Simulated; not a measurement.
Polarisabilities and homonuclear dispersion coefficients (atomic units). Code: a radial shooting solver on a logarithmic mesh with Libxc functionals. Model: scalar-relativistic Kohn-Sham, exchange-only LDA, spin-polarised, spherical densities, finite nucleus; open shells are filled with parallel spins first (spin-orbit coupling, left out, can overturn this in heavy ions); Fermi nuclear charge, rms radius of each element as measured or else 0.836 A^(1/3) + 0.57 fm. Response by self-consistent Sternheimer equations with the Hartree and adiabatic exchange-only LDA kernel, the relativistic mass of each level held fixed and spin-orbit coupling left out. For heavy and open-shell atoms this level of theory can miss by tens of per cent. "Uncoupled" leaves out the induced potential. Quadrupole and octupole values are given only where no p, d or f shell is open.

| species | configuration | alpha1 (bohr^3) | alpha1, uncoupled | alpha2 (bohr^5) | alpha3 (bohr^7) | C6 | C8 | recommended alpha1 |
|---|---|---|---|---|---|---|---|---|
| Tl3+ | [Xe] 4f14 5d10 | 5.507 | 8.996 | 22.29 | 86.40 | 32.52 | 480.6 | - |
| Ac+ | [Rn] 7s2 | 100.4 | 182.1 | 2731 | 36370 | 1434 | 135900 | - |
| Cm | [Rn] 5f7 6d1 7s2 | 144.9 | 290.5 | - | - | 2214 | - | 144 +/- 25 |
| As | [Ar] 3d10 4s2 4p3 | 36.61 | 52.56 | - | - | 318.3 | - | 30 +/- 1 |
| N+ | [He] 2s2 2p2 | 4.084 | 5.735 | - | - | 8.944 | - | - |

Recommended values: Schwerdtfeger and Nagle, table of static dipole polarisabilities (2023 update), measured or computed.

Timing: 5 timed runs behind this took 0.25 to 2.6 s of wall time each (median 1.7 s), on one thread (processor not recorded).
